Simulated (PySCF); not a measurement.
**Structure from NMR data**

The spectra below were simulated for a compound C4H11NOSi3.

$^{1}$H NMR (400 MHz, computed): δ 7.50 (m, 1H), 7.46 (m, 1H), 6.52 (m, 1H), 6.21 (m, 1H), 6.13 (m, 1H), 5.45 (m, 1H), 5.41 (m, 1H), 5.38 (m, 1H), 5.31 (m, 1H), 5.17 (m, 1H), 0.48 (br s, 1H).

$^{13}$C{$^{1}$H} NMR (computed): δ 161.0 (CH), 155.9 (CH), 144.6 (CH2), 141.6 (CH).

No solvent, relativity neglected, one computed conformer. PBE0/pcSseg-1 with gauge-including orbitals; geometry: GFN2-xTB; PySCF.

References, each an isolated molecule treated in the same way: $^{1}$H and $^{13}$C vs TMS.

Q: Which of these isomers gave the spectra?
A. [SiH3]c1ccoc1N([SiH3])[SiH3]
B. C=C1C=CO[Si@@H]1N([SiH3])[SiH3]
C. NC(=O)C1=C[SiH2]C1([SiH3])[SiH3]
D. C[Si@H](C#CC(N)=O)[SiH2][SiH3]
E. C=C[SiH2]O[Si@@H]1C=C[SiH2]N1
F. [SiH3]N[Si@@H]1C=CC(O[SiH3])=C1

A: E. 

The formula gives 3 degrees of unsaturation (1 ring in the answer). 4 carbon signals for 4 carbons: no two carbons are equivalent. Carbon types of the structure: 3 × CH, 1 × CH2, leaving 6 H on heteroatoms. δC 161.0, 155.9, 141.6: alkene CH; an sp2 carbon of a C=C bond. δC 144.6: terminal =CH2 carbon; as expected for a trigonal carbon in a double bond. δH 7.50, 7.46, 6.13: hydrogen on an alkene CH; a vinylic proton, deshielded by the sp2 carbon and the C=C anisotropy. δH 6.52, 6.21: hydrogen on a terminal =CH2 carbon; attached to an sp2 carbon and in the plane of the double bond. δH 0.48: hydrogen on a nitrogen bonded to 2 Si, in a 5-membered ring; exchangeable, gas-phase position.

The others: [SiH3]N[Si@@H]1C=CC(O[SiH3])=C1 would give 6 signals for carbon-bound and other non-exchanging H, not 10; C[Si@H](C#CC(N)=O)[SiH2][SiH3] would give 5 signals for carbon-bound and other non-exchanging H, not 10; NC(=O)C1=C[SiH2]C1([SiH3])[SiH3] would give 3 signals for carbon-bound and other non-exchanging H, not 10; C=C1C=CO[Si@@H]1N([SiH3])[SiH3] would give 6 signals for carbon-bound and other non-exchanging H, not 10; [SiH3]c1ccoc1N([SiH3])[SiH3] would give 4 signals for carbon-bound and other non-exchanging H, not 10.

Exchangeable OH/NH protons stand at their gas-phase positions; hydrogen bonding in a real sample shifts them, mostly to higher δ. Shifts are as computed. Against solution values, carbons near 30 ppm lie about +3 ppm off and those near 130 ppm about +5 ppm. Of 1309 compounds with measured shifts, 239 miss one by over three times the rms of a fit or turn the order of signals round; such compounds aren't used in these exercises. No couplings were computed; multiplicities are counted from neighbouring protons, with m where these are inequivalent, close in shift, in a saturated or five-membered ring or joined by F or P, and br s for small geminal =CH2 splittings.

Run times: 6 timed runs behind this (PBE0/pcSseg-1 NMR shielding; inputs of 20 atoms) took 59 s to 2 min of wall time each (median 99 s), on one thread of Arm Neoverse N1 or Arm Neoverse V1. The hosts were shared with other jobs.
